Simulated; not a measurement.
Values are calculated unless marked as measured or tabulated.
The sulfur ion S2+, configuration [Ne] 3s2 3p2.

Level of theory: scalar-relativistic Kohn-Sham, PBEsol, spin-polarised, spherical densities, point nucleus; open shells are filled with parallel spins first (a radial shooting solver on a logarithmic mesh with Libxc functionals).

Energy parts (eV):
total: -10808.486
kinetic: 10849.314
electron-nucleus: -25452.654
Hartree: 4452.461
exchange-correlation: -657.607

Orbitals (lengths in bohr, moments of r in powers of bohr; r(90%) holds 90 % of the orbital's charge):
orbital	occ.	eigenvalue (eV)	r(90%)
1s up	1	-2428.140	0.173
1s down	1	-2427.783	0.173
2s up	1	-236.9266	0.751
2s down	1	-236.5676	0.750
2p up	3	-182.1411	0.737
2p down	3	-181.6503	0.736
3s up	1	-40.3804	2.34
3s down	1	-37.6486	2.37
3p up	2	-28.9442	2.66
3p down	0	-26.3151	2.73
3d up	0	-13.7908	3.70
3d down	0	-11.7038	4.03
4s up	0	-11.8636	5.63

The highest occupied level is 3p up at -28.944 eV. Spin moment in Bohr magnetons: 2. The density falls to 0.001 e/bohr^3 at r = 3.37 bohr. Summed over all electrons, <r^2> = 14.89 bohr^2, which gives a Langevin (diamagnetic) susceptibility term of -11.8 x 10^-6 cm^3/mol. For comparison, the ionisation energy in NIST's Atomic Spectra Database is 34.86 eV (semi-empirical). In exact Kohn-Sham theory the highest level is minus the ionisation energy, but local and semilocal functionals leave it too shallow, through self-interaction and a potential that decays too fast; potentials with the right tail come closer.

Cost: the calculation behind this needed 0.17 s of wall time on one thread (processor not recorded).
